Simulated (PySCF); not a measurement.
Substituent chemical shifts

Parent skeleton `[CH3:1][N:2]([CH3:3])[SiH2:4][N:5]([CH3:6])[CH3:7]`; one hydrogen on atom 1 is replaced by X. Hydrogens on one atom are averaged.

A single conformation, fast rotation and ring inversion assumed for equivalent nuclei, non-relativistic, no solvent. PBE0-D3(BJ)/def2-SVP structure; PBE0/pcSseg-1 with gauge-including orbitals; PySCF.

References, each an isolated molecule treated in the same way: 13C (σref 184.41), 29Si (σref 351.99), 1H (σref 31.27) vs TMS; NH3 for 15N (σref 265.67).

Parent (X = H): C1 37.7, N2 26.9, C3 37.7, Si4 -20.0, N5 26.9, C6/C7 37.7, H(C1) 2.47, H(C3) 2.47, H(Si4) 4.67 ppm. Effects are Δδ = δ(X) − δ(H), positive for deshielding.

Task: Give Δδ (ppm) for X = BH2, B(OH)2, CH=NMe, cPr, BF2, vinyl, CH2NH2, BMe2, BCl2.

Result: 
```tsv
X	SMILES	C1	N2	C3	Si4	N5	C6/C7	H(C1)	H(C3)	H(Si4)
BH2	BCN(C)[SiH2]N(C)C	+22.1	+6.6	-1.9	-1.8	+0.9	+0.1	+0.96	+0.06	+0.05
B(OH)2	CN(C)[SiH2]N(C)CB(O)O	+5.9	+14.0	+3.3	+6.8	+18.3	+0.9	-0.35	+0.14	-0.08
CH=NMe	C/N=C/CN(C)[SiH2]N(C)C	+16.9	+8.2	-0.7	-0.1	+0.5	+0.2	+0.83	+0.04	+0.16
cPr	CN(C)[SiH2]N(C)CC1CC1	+21.8	+19.5	-3.2	-1.0	-1.1	+0.0	+0.16	+0.07	+0.10
BF2	CN(C)[SiH2]N(C)CB(F)F	-0.2	-2.9	-1.9	+0.6	+1.2	+0.0	+0.16	-0.06	-0.01
vinyl	C=CCN(C)[SiH2]N(C)C	+16.7	+12.1	-3.1	+0.3	+1.7	+0.7	+0.77	+0.00	+0.03
CH2NH2	CN(C)[SiH2]N(C)CCN	+17.2	+5.0	+1.3	-1.6	-0.8	+0.3	-0.03	+0.07	-0.03
BMe2	CB(C)CN(C)[SiH2]N(C)C	+20.2	+4.5	-2.0	-1.9	+1.0	-0.1	+0.53	-0.10	+0.09
BCl2	CN(C)[SiH2]N(C)CB(Cl)Cl	+10.0	-11.5	-3.1	+2.7	+1.0	+0.7	+0.14	-0.06	-0.01
```

Task: Which position responds most, and to which substituents?

Result: N2: from -11.5 ppm with BCl2 to +19.5 ppm with cPr.

Experimental scales use liquid or dissolved standards, which lie at an offset from isolated NH3 (liquid NH3: subtract about 20 ppm).

Run times: 10 timed runs behind this (PBE0/pcSseg-1 NMR shielding; inputs of 21 to 29 atoms) took 34 s to 2.1 min of wall time each (median 75 s), on one thread of various Arm Neoverse processors (where recorded). Some hosts were shared with other jobs.
